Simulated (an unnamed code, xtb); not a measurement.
# Ranking isomers of C2H9ClP2Si2

3 gas-phase structures of C2H9ClP2Si2, from a drawn sample of its isomers (lower ones may exist). Each was relaxed with GFN2-xTB; where two conformers were screened, the lower at r2SCAN-D4/def2-SVP is listed:

A. `P[Si@@H]1P[SiH2]C[C@@H]1Cl`, a singlet
B. `C[Si@H]1P[Si@](C)(Cl)P1`, a singlet
C. `P[Si@@H]1CC[Si@H](Cl)P1`, a singlet

Problem. Make a reasoned guess at their ranking by r2SCAN-D4/def2-SVP single-point energy.

Solution. Calculated order at r2SCAN-D4/def2-SVP: B (0.0), C (14.9), A (52.5) kcal/mol.

Energies above the lowest of each column, in kcal/mol; the last columns are at PBE-D3(BJ)/def2-SVP geometries:

```csv
structure,GFN2-xTB,HF/STO-3G,r2SCAN-D4/def2-SVP,PBE-D3(BJ)/def2-SVP,CCSD(T)/def2-SVP + ΔMP2/def2-TZVPP
B,5.2,0.0,0.0,0.0,0.0
C,0.0,3.6,14.9,14.4,15.6
A,25.6,44.7,52.5,50.3,53.2
```

CCSD(T)/def2-SVP + ΔMP2/def2-TZVPP puts B lowest; GFN2-xTB picks C. Flexible structures stand in one conformer each, not always the lowest. The ΔMP2 step shifts differences by up to 6.1 kcal/mol, which makes them less sure. ΔMP2 is the change of the MP2 energy from the smaller to the larger basis.

Programs: unnamed code, xtb 6.7.1.

Wall time of the runs with 16 atoms in the input: unnamed code (15 runs), 0.32 to 44 s each. They ran on 4 threads of Arm Neoverse V1. Each time covers all that its run computed. The hosts were shared, and the unnamed code was a development build.
